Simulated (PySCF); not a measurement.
Isomers of C6H4FNO2, mass 141.023 u with the commonest isotopes. Method: PySCF, PBE0-D3(BJ)/def2-SVP geometry optimisation, gas phase. One conformer each, none proved a minimum here; rigid rotors.

Question: Order these by rotational constant A, smallest first.
A. `O=[N+]([O-])c1ccccc1F`
B. `O=[N+]([O-])c1ccc(F)cc1`
C. `c1c(F)cccc1[N+]([O-])=O`

Answer: A (2317 MHz), C (2737 MHz), B (3986 MHz).

Question: Order these by rotational constant B, smallest first.
A. `O=[N+]([O-])c1ccc(F)cc1`
B. `O=[N+]([O-])c1ccccc1F`
C. `O=[N+]([O-])c1cccc(F)c1`

Answer: A (807.1 MHz), C (973.1 MHz), B (1278 MHz).

Question: Order these by dipole moment, smallest first.
A. `O=[N+]([O-])C1=CC=C(F)C=C1`
B. `O=[N+]([O-])c1ccccc1F`
C. `O=[N+]([O-])c1cccc(F)c1`

Answer: A (3.16 D), C (3.81 D), B (5.00 D).

```csv
SMILES,point group,Ia (u·Å²),Ib (u·Å²),Ic (u·Å²),κ,μa (D),μb (D),μc (D)
O=[N+]([O-])c1ccc(F)cc1,C2v,126.79,626.19,752.97,-0.92,3.16,0.00,0.02
O=[N+]([O-])c1ccccc1F,near Cs,218.13,395.43,611.50,-0.39,4.93,0.84,0.03
O=[N+]([O-])c1cccc(F)c1,Cs,184.65,519.37,704.03,-0.75,3.14,2.16,0.00
```

Run times: 3 timed runs behind this (PBE0-D3(BJ)/def2-SVP geometry optimisation; inputs of 14 atoms) needed 81 s to 2.2 min of wall time each, on one thread of various Arm Neoverse and Intel Xeon processors. The hosts were shared, so the times are rough.
